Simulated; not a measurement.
A set of 12 reactions (group exchange), with CCSD(T)/CBS values in kJ/mol:

```csv
reaction,ΔE
`[NH2][AlH][CH2][SiH2]Cl` + `C[SiH3]` → `[NH2][AlH][CH2][SiH3]` + `C[SiH2]Cl`,5.6
`C=C[SiH](N)CC` + SiH₄ → `CC[SiH](N)[SiH3]` + `C=C`,10.8
`FCCOC(F)(F)F` + CH₄ → `CCOC(F)(F)F` + `CF`,6.0
`[SiH3][CH2][GaH2]` + `C[SiH2]O` → `O[SiH2][CH2][GaH2]` + `C[SiH3]`,-26.9
`N#[C][Ge]([F])([F])[F]` + CH₄ → `[CH3][Ge]([F])([F])[C]#N` + H–F,35.3
`CC1=NC1C` + `C=C1C=CC=C1` → `CC=C1C=CC=C1` + `CC1C=N1`,20.2
`C/C=N/O` + `BCC=N` → `BC(C)C=N` + `C=NO`,24.6
`N[SiH](Cl)O[SiH3]` + `OCF` → `N[Si@@H](Cl)[C@H](O)F` + `O[SiH3]`,154.9
`F[SiH](F)[SiH3]` + `[CH3][AlH2]` → `F[SiH]([SiH3])[CH2][AlH2]` + H–F,115.8
`O[SiH](O)F` + `C=C(Cl)[SiH2]S` → `O[SiH](F)[SiH2]S` + `C=C(O)Cl`,204.0
`PN1C[SiH2]1` + `C[SiH2]F` → `C[SiH](F)P` + `C1N[SiH2]1`,-25.3
`[AlH2][SiH2]Cl` + `C[SiH3]` → `[AlH2][SiH2]C[SiH3]` + HCl,79.6
```

Program: an electronic-structure code. Geometries: PBE0-D4/def2-TZVP. ΔE: electronic, gas phase. CCSD(T)/CBS adds triple-zeta CCSD(T) − MP2 to the extrapolated MP2 energy (def2 sets, frozen cores). This one scheme is used for every species. Functionals use def2-TZVPP. For Ga, Ge outer-core shells are correlated without core-valence functions, which leaves a few kJ/mol of doubt a bond. Scalar relativity is left out up to krypton. One conformer a species, not always the lowest. Close contacts that the SMILES don't draw, and that count in the energies: Ga···O 2.24 Å in `O[SiH2][CH2][GaH2]`.

Problem. Give the mean, mean absolute and largest difference (level minus CCSD(T)/CBS, kJ/mol) for: PBE-D4, r2SCAN-D4, ωB97M-V, B2PLYP, r2SCAN, PBE0, HF/def2-TZVPP, MP2/def2-TZVPP, CCSD/def2-TZVPP, HF/def2-QZVPP, MP2/def2-QZVPP, SCS-MP2/def2-QZVPP, HF/CBS(def2), MP2/CBS(def2). (Estimate.)

Solution. The program gave:
| level | mean | mean absolute | largest |
| --- | --- | --- | --- |
| PBE-D4 | -8.2 | 9.9 | -43.4 |
| r2SCAN-D4 | -1.3 | 5.4 | -20.8 |
| ωB97M-V | 0.4 | 3.2 | 8.3 |
| B2PLYP | 4.6 | 5.8 | 19.2 |
| r2SCAN | -0.8 | 5.7 | -21.2 |
| PBE0 | -3.9 | 6.4 | -31.2 |
| HF/def2-TZVPP | 16.5 | 17.4 | 50.8 |
| MP2/def2-TZVPP | 2.4 | 3.4 | 8.9 |
| CCSD/def2-TZVPP | 2.7 | 3.0 | 9.5 |
| HF/def2-QZVPP | 17.5 | 18.6 | 53.1 |
| MP2/def2-QZVPP | 2.4 | 3.1 | 11.2 |
| SCS-MP2/def2-QZVPP | 5.3 | 5.8 | 11.5 |
| HF/CBS(def2) | 17.6 | 18.7 | 53.4 |
| MP2/CBS(def2) | 1.8 | 3.1 | 11.7 |

The largest T1 diagnostic in the set is 0.014, for `C=NO` (customary mark 0.02).

CCSD(T)/CBS is a level of theory with its own doubt, and the functionals carry their triple-zeta basis error, so these figures describe this set and don't rank the functionals.

Wall-clock times of runs on species here (2 to 17 atoms): PBE-D4/def2-TZVPP single point (44 runs), 0.2 to 7 s each on 2 to 4 threads, plus one NVIDIA H100 GPU for 6 of the runs; B97M-V/def2-TZVPP single point (36 runs), 0.45 to 19 s each on 2 to 4 threads, plus one NVIDIA H100 GPU for 5 of the runs; MP2/def2-QZVPP single point (33 runs), 4.2 to 40 s each on 2 to 4 threads, plus one NVIDIA H100 GPU for 7 of the runs; PBE0-D4/def2-TZVP vibrational analysis (35 runs), 1.2 s to 3.2 min each on 2 to 4 threads, plus one NVIDIA H100 GPU for 5 of the runs. They ran on various AMD EPYC, Arm Neoverse and Intel Xeon processors (where recorded). Some hosts and some GPUs were shared, and the program was a development build.
